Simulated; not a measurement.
C2H3ClNSi (SMILES C[Si](Cl)C#N): the energy, rung by rung

C2H3ClNSi has 8 atoms, charge 0, and is taken as a doublet. SMILES: `C[Si](Cl)C#N`. The shape was relaxed beforehand at wB97X-V/def2-SVP.

```xyz
8

C    -0.7134   -0.5423    0.7879
Si    0.6014    0.6682    0.2404
Cl    2.4961   -0.0988    0.5146
C     0.4026    1.0026   -1.5817
N     0.2468    1.2842   -2.6968
H    -0.5976   -1.4881    0.2313
H    -0.6289   -0.7525    1.8654
H    -1.7148   -0.1304    0.5832
```

Each level gives the dissociation energy of the Si2–C1 bond into singlet SiCNCl and doublet CH3 (shapes relaxed at wB97X-V/def2-SVP, no zero-point term) (eV). The values are calculated.

```csv
level,kind,program,value (eV),less CCSD(T)/def2-SVP,CPU time (all runs)
UHF/def2-SVP,Hartree–Fock,unnamed code,2.18,-0.21,5 s
USVWN5/def2-SVP,LDA,unnamed code,3.18,+0.79,2.8 s
UPBE/def2-SVP,GGA,unnamed code,2.66,+0.27,5.7 s
U-r2SCAN/def2-SVP,meta-GGA,unnamed code,2.73,+0.34,13 s
UPBE0-D4/def2-SVP,global hybrid,unnamed code,2.78,+0.39,7.3 s
U-wB97M-V/def2-SVP,range-separated hybrid,unnamed code,2.56,+0.17,32 s
UB2PLYP/def2-SVP,double hybrid,unnamed code,2.49,+0.10,9.3 s
UMP2/def2-SVP,perturbation theory,unnamed code,2.55,+0.16,4.9 s
UCCSD(T)/def2-SVP,coupled cluster or CI,unnamed code,2.39,0.00,35 s
```

Differences are taken from UCCSD(T)/def2-SVP for orientation; it has basis-set and higher-order errors of its own. The values span 2.18 to 3.18 eV. Hartree–Fock misses the correlation of the electron pair that is broken and comes out low. A fragment with an even electron count was run as a singlet and may have a lower triplet. Measured bond enthalpies also hold zero-point and thermal terms, a few tenths of an eV less. In so small a basis fixed costs decide the times, and correlated methods can beat functionals. Times are those of the runs behind each value, whatever else they computed, on shared processors of several kinds: orders of magnitude only.

Hardware for the timed runs behind this: one thread of Arm Neoverse V1. The hosts were shared with other jobs. The program was a development build.
